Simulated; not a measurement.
# Nudged elastic band run: Al$_{12}$SiH$_{4}$

The input (input.yaml):

```yaml
crystal:
  lattice:
    - [5.727565, 0.0, 0.0]
    - [2.863782, 4.960217, 0.0]
    - [0.0, 0.0, 17.676537]
  atoms:
    - { symbol: Al, position: [0.1666667, 0.1666667, 0.0565722] }
    - { symbol: Al, position: [0.6666667, 0.1666667, 0.0565722] }
    - { symbol: Al, position: [0.1666667, 0.6666667, 0.0565722] }
    - { symbol: Al, position: [0.6666667, 0.6666667, 0.0565722] }
    - { symbol: Al, position: [-0.16699452, 0.33388806, 0.18498314] }
    - { symbol: Al, position: [0.33312912, 0.33370345, 0.18514233] }
    - { symbol: Al, position: [-0.16696215, 0.83352912, 0.1850083] }
    - { symbol: Al, position: [0.33337194, 0.83353851, 0.18500799] }
    - { symbol: Al, position: [-0.00027088, 0.00146345, 0.31277852] }
    - { symbol: Al, position: [0.49968047, 0.00152807, 0.31392579] }
    - { symbol: Al, position: [-0.00017469, 0.50130376, 0.31394646] }
    - { symbol: Al, position: [0.49971137, 0.50134106, 0.31394021] }
    - { symbol: Si, position: [-0.00458699, -0.03658997, 0.51065407] }
    - { symbol: H, position: [-0.14920205, 0.24557795, 0.4802957] }
    - { symbol: H, position: [-0.14279742, -0.18462614, 0.48359059] }
    - { symbol: H, position: [0.28112328, -0.17798635, 0.48311404] }
    - { symbol: H, position: [-0.00754181, -0.0286079, 0.5952404] }
basis:
  ecutwfc: 420.0
kpoints:
  mp_grid: { grid: [4, 4, 1] }
hamiltonian:
  xc: lda
  pseudopotentials: { kind: paw, paw: { folder: soft_1 } }
scf:
  occupations: { method: fermi_dirac, width: 0.15 }
  lower_state_search: "off"
neb:
  images: 5
  f_tol: 0.05
  initial_path: linear
  max_iterations: 13
  constraints: [{ sites: [0, 1, 2, 3] }]
  final_atoms:
    - { symbol: Al, position: [0.1666667, 0.1666667, 0.0565722] }
    - { symbol: Al, position: [0.6666667, 0.1666667, 0.0565722] }
    - { symbol: Al, position: [0.1666667, 0.6666667, 0.0565722] }
    - { symbol: Al, position: [0.6666667, 0.6666667, 0.0565722] }
    - { symbol: Al, position: [-0.16662812, 0.33353854, 0.18500799] }
    - { symbol: Al, position: [0.33303779, 0.33352915, 0.1850083] }
    - { symbol: Al, position: [-0.16687094, 0.83370348, 0.18514233] }
    - { symbol: Al, position: [0.33300542, 0.83388809, 0.18498314] }
    - { symbol: Al, position: [-0.00028869, 0.00134109, 0.31394021] }
    - { symbol: Al, position: [0.49982525, 0.00130379, 0.31394646] }
    - { symbol: Al, position: [-0.00031959, 0.5015281, 0.31392579] }
    - { symbol: Al, position: [0.49972906, 0.50146348, 0.31277852] }
    - { symbol: Si, position: [0.49541295, -0.53658994, 0.51065407] }
    - { symbol: H, position: [0.35079789, -0.25442202, 0.4802957] }
    - { symbol: H, position: [0.35720252, -0.68462611, 0.48359059] }
    - { symbol: H, position: [0.78112322, -0.67798632, 0.48311404] }
    - { symbol: H, position: [0.49245813, -0.52860787, 0.5952404] }
  order_check: false
```

Run as:

```bash
$ dft run input.yaml --threads 1 --pin off --max-ram 3072MiB --backend cpu --events-out ev --progress --plain --runs-dir out
```

Output, in part (warnings, iteration lines):

```
NEB end point (image 0): max|allowed force component| = 2.040e-2 eV/Å (the criterion of neb.relax_end_points is 1.000e-2)
NEB end point (image 6): max|allowed force component| = 2.040e-2 eV/Å (the criterion of neb.relax_end_points is 1.000e-2)
NEB iter   1: max|band force component| = 3.444e-2 eV/Å  barrier→ = -0.0020 eV  barrier← = -0.0020 eV  CI = image 5  Δτ_max = 0.0000 Å  (56 SCF iters)
```

The run converged. The highest image is an end point: on this band no image between the ends rises above it. Inner images lie up to 0.015 eV below the lower end, so the ends aren't the lowest states on this path. Limits of this set-up: coarse k mesh, thin slab, slab without dipole correction, no dispersion correction for a molecule that may bind weakly, PAW files made for another functional, a typed lattice constant that wasn't relaxed here.

Final band:

| image | path coordinate (Å) | energy (eV) |
| --- | --- | --- |
| 0 | 0.00 | 0.000 |
| 1 | 1.07 | -0.006 |
| 2 | 2.13 | -0.013 |
| 3 | 3.20 | -0.015 |
| 4 | 4.27 | -0.010 |
| 5 | 5.34 | -0.002 |
| 6 | 6.40 | 0.000 |

The run took 5.9 min on 1 thread of Intel(R) Xeon(R) Processor @ 2.50GHz (Skylake/Cascade Lake) (shared host), peak memory 0.99 GiB.
